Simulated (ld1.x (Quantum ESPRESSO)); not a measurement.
## calcium (Ca): RRKJ pseudisation with PBE, scalar-relativistic reference atom.

Input for ld1.x (Quantum ESPRESSO) 7.5:

```
&input
   title='Ca', zed=20., rel=1, dft='PBE', iswitch=3,
   config='[Ar] 3d0 4s1 4p0',
   nld=3, rlderiv=1.95, eminld=-6.0, emaxld=5.0, deld=0.02
 /
 &inputp
   pseudotype=2, tm=.false., rho0=0.02, lloc=2,
   nlcc=.true., new_core_ps=.true., rcore=0.75,
   file_pseudopw='Ca.UPF', file_wfcaegen='ae.wfc', file_wfcncgen='nc.wfc', file_beta='beta', file_chi='chi'
 /
3
3S  1  0   2.00   0.00  1.80  1.80  0.0
3P  2  1   6.00   0.00  1.35  1.35  0.0
3D  3  2   0.00   0.00  1.80  1.80  0.0
 &test
   configts(1)='3s2 3p6 3d0 4s1 4p0'
 /
```

Command:

```bash
ld1.x < Ca.in > Ca.out
```

Output (shortened: banner, matrices, multipoles, cross overlaps and the repeated all-electron block are left out):

```
Program LD1 v.7.5
     --------------------------- All-electron run ----------------------------

     Ca
     scalar relativistic calculation

     atomic number is 20.00
     dft =PBE   lsd =0 sic =0 latt =0  beta=0.20 tr2=1.0E-14
     Exchange-correlation= PBE
                           (   1   4   3   4   0   0   0)
     mesh =1169 r(mesh) =  99.90979 a.u. xmin = -7.00 dx = 0.01250
     1 Ry =  13.60569312 eV, c = 137.03599908

     n l     nl                  e(Ry)          e(Ha)          e(eV)
     1 0     1S 1( 2.00)      -290.7937      -145.3969     -3956.4505
     2 0     2S 1( 2.00)       -30.9706       -15.4853      -421.3771
     2 1     2P 1( 6.00)       -25.1180       -12.5590      -341.7478
     3 0     3S 1( 2.00)        -3.9684        -1.9842       -53.9928
     3 1     3P 1( 6.00)        -2.5637        -1.2819       -34.8815
     3 2     3D 1( 0.00)        -0.6128        -0.3064        -8.3377
     4 0     4S 1( 1.00)        -0.6589        -0.3295        -8.9654
     4 1     4P 1( 0.00)        -0.4360        -0.2180        -5.9320

     final scf error:  7.2E-16 reached in  21 iterations

     Etot =   -1360.188587 Ry,    -680.094293 Ha,  -18506.308499 eV

     Ekin =    1369.460691 Ry,     684.730346 Ha,   18632.461908 eV
     Encl =   -3221.037479 Ry,   -1610.518740 Ha,  -43824.447480 eV
     Eh   =     563.041260 Ry,     281.520630 Ha,    7660.566602 eV
     Exc  =     -71.653059 Ry,     -35.826529 Ha,    -974.889529 eV

     normalization and overlap integrals

     s(1S/1S) =  1.000000  <r> =   0.0768  <r2> =    0.0079  r(max) =   0.0500
     s(2S/2S) =  1.000000  <r> =   0.3643  <r2> =    0.1572  r(max) =   0.2987
     s(2P/2P) =  1.000000  <r> =   0.3278  <r2> =    0.1330  r(max) =   0.2477
     s(3S/3S) =  1.000000  <r> =   1.1547  <r2> =    1.5384  r(max) =   0.9918
     s(3P/3P) =  1.000000  <r> =   1.2668  <r2> =    1.8914  r(max) =   1.0427
     s(3D/3D) =  1.000000  <r> =   1.9710  <r2> =    5.1060  r(max) =   1.2421
     s(4S/4S) =  1.000000  <r> =   3.6018  <r2> =   14.7147  r(max) =   3.1323
     s(4P/4P) =  1.000000  <r> =   4.4209  <r2> =   22.2158  r(max) =   3.8258

     ------------------------ End of All-electron run ------------------------

     --------------------- Generating NC pseudopotential ---------------------

      Generating local pot.: lloc=2, matching radius rcloc =   1.8000

      Computing core charge for nlcc:

       r > 0.75 : true rho core
      Core charge pseudized with two Bessel functions
      Integrated core pseudo-charge :   4.29

      Wfc   3S  rcut= 1.785  Estimated cut-off energy=       16.70 Ry
      Using 4 Bessel functions for this wfc, rho(0) = 0.020
      This function has    0 nodes for 0 < r <    1.785

      Wfc   3P  rcut= 1.356  Estimated cut-off energy=       96.40 Ry
      This function has    0 nodes for 0 < r <    1.356

     ------------------- End of pseudopotential generation -------------------

     Computing logarithmic derivative in   1.96018
     Computing logarithmic derivative in   1.96018
     Computing the partial wave expansion
     R is outside the sphere for l=    0 j= 0.00
     R is outside the sphere for l=    1 j= 0.00
       no projector for channel:   2

     ---------------------- Testing the pseudopotential ----------------------

     Ca
     scalar relativistic calculation

     atomic number is 20.00   valence charge is 10.00
     dft =PBE   lsd =0 sic =0 latt =0  beta=0.20 tr2=1.0E-14
     mesh =1169 r(mesh) =  99.90979 xmin = -7.00 dx = 0.01250

     n l     nl             e AE (Ry)        e PS (Ry)    De AE-PS (Ry)
     1 0     3S   1( 2.00)       -3.96840       -3.96840       -0.00000
     2 1     3P   1( 6.00)       -2.56374       -2.56375        0.00000
     3 2     3D   1( 0.00)       -0.61281       -0.61280       -0.00000
     2 0     4S   1( 1.00)       -0.65894       -0.65445       -0.00449
     3 1     4P   1( 0.00)       -0.43600       -0.43348       -0.00252

     eps = 8.0E-16  iter = 16

     Etot =   -1360.188587 Ry,    -680.094293 Ha,  -18506.308499 eV
     Etotps =   -81.267538 Ry,     -40.633769 Ha,   -1105.701187 eV

     Ekin =      25.621691 Ry,      12.810845 Ha,     348.600864 eV
     Encl =    -156.419207 Ry,     -78.209604 Ha,   -2128.191732 eV
     Ehrt =      51.599297 Ry,      25.799648 Ha,     702.044198 eV
     Ecxc =     -18.800288 Ry,      -9.400144 Ha,    -255.790954 eV
     (Ecc =      -8.259787 Ry,      -4.129894 Ha,    -112.380133 eV)
     Epseu=      16.730970 Ry,       8.365485 Ha,     227.636437 eV

     ---------------------- End of pseudopotential test ----------------------
```

ld1.x takes every shell without a wave as core, so the model core holds the 4s electrons as well and exchange and correlation see them twice. This cancels in the reference configuration, but the file is broken for other ones, and its errors say nothing about a proper core correction.

Generation and configuration tests took about 2.4 s on one core of a shared server CPU.

Transferability test of the new file with ld1.x, input:

```
&input
   title='Ca', zed=20., rel=1, dft='PBE', iswitch=2,
   config='[Ar] 3d0 4s1 4p0'
 /
 &test
   file_pseudo='Ca.UPF', nconf=8,
   configts(1)='3s2 3p6 3d0 4s1 4p0',
   configts(2)='3s2 3p6 3d0 4s2 4p0',
   configts(3)='3s2 3p6 3d0 4s0 4p0',
   configts(4)='3s2 3p6 3d0 4s1.5 4p0',
   configts(5)='3s2 3p6 3d1 4s0 4p0',
   configts(6)='3s2 3p6 3d0 4s0 4p2',
   configts(7)='3s2 3p6 3d1 4s1 4p0',
   configts(8)='3s2 3p6 3d0 4s0 4p1'
 /
```

```bash
ld1.x < Ca.test.in > Ca.test.out
```

Pseudopotential blocks of its output, shortened (energy terms left out):

```
     ---------------------- Testing the pseudopotential ----------------------

     n l     nl             e AE (Ry)        e PS (Ry)    De AE-PS (Ry)
     1 0     3S   1( 2.00)       -3.96840       -3.96840       -0.00000
     2 1     3P   1( 6.00)       -2.56374       -2.56375        0.00000
     3 2     3D   1( 0.00)       -0.61281       -0.61280       -0.00000
     2 0     4S   1( 1.00)       -0.65894       -0.65445       -0.00449
     3 1     4P   1( 0.00)       -0.43600       -0.43348       -0.00252

     eps = 2.7E-15  iter = 15

     Etot =   -1360.188587 Ry,    -680.094293 Ha,  -18506.308498 eV
     Etotps =   -81.267538 Ry,     -40.633769 Ha,   -1105.701185 eV

     ---------------------- End of pseudopotential test ----------------------

          ---------------------- Testing the pseudopotential ----------------------

     n l     nl             e AE (Ry)        e PS (Ry)    De AE-PS (Ry)
     1 0     3S   1( 2.00)       -3.46117       -3.46024       -0.00093
     2 1     3P   1( 6.00)       -2.05856       -2.05765       -0.00091
     3 2     3D   1( 0.00)       -0.14307       -0.13825       -0.00483
     2 0     4S   1( 2.00)       -0.27681       -0.25933       -0.01748  !
     3 1     4P   1( 0.00)       -0.10309       -0.08800       -0.01509  !

     eps = 5.3E-15  iter = 17

     Etot =   -1360.652303 Ry,    -680.326152 Ha,  -18512.617684 eV
     Etotps =   -81.719025 Ry,     -40.859513 Ha,   -1111.843979 eV
     dEtot_ae =      -0.463717 Ry
     dEtot_ps =      -0.451487 Ry,   Delta E=      -0.012230 Ry

     ---------------------- End of pseudopotential test ----------------------

          ---------------------- Testing the pseudopotential ----------------------

     n l     nl             e AE (Ry)        e PS (Ry)    De AE-PS (Ry)
     1 0     3S   1( 2.00)       -4.57425       -4.57628        0.00202
     2 1     3P   1( 6.00)       -3.16483       -3.16743        0.00260
     3 2     3D   1( 0.00)       -1.17112       -1.17902        0.00789  !
     2 0     4S   1( 0.00)       -1.06864       -1.10115        0.03250  !
     3 1     4P   1( 0.00)       -0.78384       -0.83584        0.05200  !

     eps = 5.7E-15  iter = 12

     Etot =   -1359.319767 Ry,    -679.659883 Ha,  -18494.487606 eV
     Etotps =   -80.393203 Ry,     -40.196602 Ha,   -1093.805252 eV
     dEtot_ae =       0.868820 Ry
     dEtot_ps =       0.874335 Ry,   Delta E=      -0.005515 Ry

     ---------------------- End of pseudopotential test ----------------------

          ---------------------- Testing the pseudopotential ----------------------

     n l     nl             e AE (Ry)        e PS (Ry)    De AE-PS (Ry)
     1 0     3S   1( 2.00)       -3.70124       -3.70002       -0.00121
     2 1     3P   1( 6.00)       -2.29785       -2.29664       -0.00121
     3 2     3D   1( 0.00)       -0.36541       -0.36234       -0.00307
     2 0     4S   1( 1.50)       -0.46168       -0.44879       -0.01289  !
     3 1     4P   1( 0.00)       -0.26285       -0.25141       -0.01144  !

     eps = 3.9E-15  iter = 17

     Etot =   -1360.468290 Ry,    -680.234145 Ha,  -18510.114061 eV
     Etotps =   -81.542759 Ry,     -40.771380 Ha,   -1109.445761 eV
     dEtot_ae =      -0.279704 Ry
     dEtot_ps =      -0.275221 Ry,   Delta E=      -0.004482 Ry

     ---------------------- End of pseudopotential test ----------------------

          ---------------------- Testing the pseudopotential ----------------------

     n l     nl             e AE (Ry)        e PS (Ry)    De AE-PS (Ry)
     1 0     3S   1( 2.00)       -3.68047       -3.68445        0.00398
     2 1     3P   1( 6.00)       -2.29163       -2.29461        0.00298
     3 2     3D   1( 1.00)       -0.41801       -0.42334        0.00533  !
     2 0     4S   1( 0.00)       -0.56393       -0.56892        0.00499
     3 1     4P   1( 0.00)       -0.36433       -0.37330        0.00897  !

     eps = 5.9E-15  iter = 20

     Etot =   -1360.087209 Ry,    -680.043605 Ha,  -18504.929187 eV
     Etotps =   -81.167667 Ry,     -40.583834 Ha,   -1104.342372 eV
     dEtot_ae =       0.101378 Ry
     dEtot_ps =       0.099871 Ry,   Delta E=       0.001507 Ry

     ---------------------- End of pseudopotential test ----------------------

          ---------------------- Testing the pseudopotential ----------------------

     n l     nl             e AE (Ry)        e PS (Ry)    De AE-PS (Ry)
     1 0     3S   1( 2.00)       -3.65362       -3.65397        0.00035
     2 1     3P   1( 6.00)       -2.24807       -2.24842        0.00035
     3 2     3D   1( 0.00)       -0.29651       -0.29537       -0.00114
     2 0     4S   1( 0.00)       -0.36535       -0.35190       -0.01345  !
     3 1     4P   1( 2.00)       -0.17559       -0.15953       -0.01606  !

     eps = 7.1E-15  iter = 15

     Etot =   -1360.288389 Ry,    -680.144195 Ha,  -18507.666380 eV
     Etotps =   -81.354183 Ry,     -40.677092 Ha,   -1106.880049 eV
     dEtot_ae =      -0.099802 Ry
     dEtot_ps =      -0.086645 Ry,   Delta E=      -0.013158 Ry

     ---------------------- End of pseudopotential test ----------------------

          ---------------------- Testing the pseudopotential ----------------------

     n l     nl             e AE (Ry)        e PS (Ry)    De AE-PS (Ry)
     1 0     3S   1( 2.00)       -3.29334       -3.28690       -0.00645  !
     2 1     3P   1( 6.00)       -1.90181       -1.89483       -0.00698  !
     3 2     3D   1( 1.00)       -0.05606       -0.04766       -0.00840  !
     2 0     4S   1( 1.00)       -0.24372       -0.22969       -0.01403  !
     3 1     4P   1( 0.00)       -0.09061       -0.07856       -0.01205  !

     eps = 3.5E-15  iter = 20

     Etot =   -1360.484559 Ry,    -680.242280 Ha,  -18510.335414 eV
     Etotps =   -81.559782 Ry,     -40.779891 Ha,   -1109.677360 eV
     dEtot_ae =      -0.295973 Ry
     dEtot_ps =      -0.292243 Ry,   Delta E=      -0.003729 Ry

     ---------------------- End of pseudopotential test ----------------------

          ---------------------- Testing the pseudopotential ----------------------

     n l     nl             e AE (Ry)        e PS (Ry)    De AE-PS (Ry)
     1 0     3S   1( 2.00)       -4.06049       -4.05928       -0.00121
     2 1     3P   1( 6.00)       -2.65401       -2.65283       -0.00118
     3 2     3D   1( 0.00)       -0.68845       -0.68735       -0.00110
     2 0     4S   1( 0.00)       -0.70508       -0.69784       -0.00725  !
     3 1     4P   1( 1.00)       -0.48015       -0.47194       -0.00822  !

     eps = 4.3E-16  iter = 18

     Etot =   -1359.964547 Ry,    -679.982274 Ha,  -18503.260289 eV
     Etotps =   -81.044069 Ry,     -40.522035 Ha,   -1102.660733 eV
     dEtot_ae =       0.224039 Ry
     dEtot_ps =       0.223469 Ry,   Delta E=       0.000570 Ry

     ---------------------- End of pseudopotential test ----------------------
```
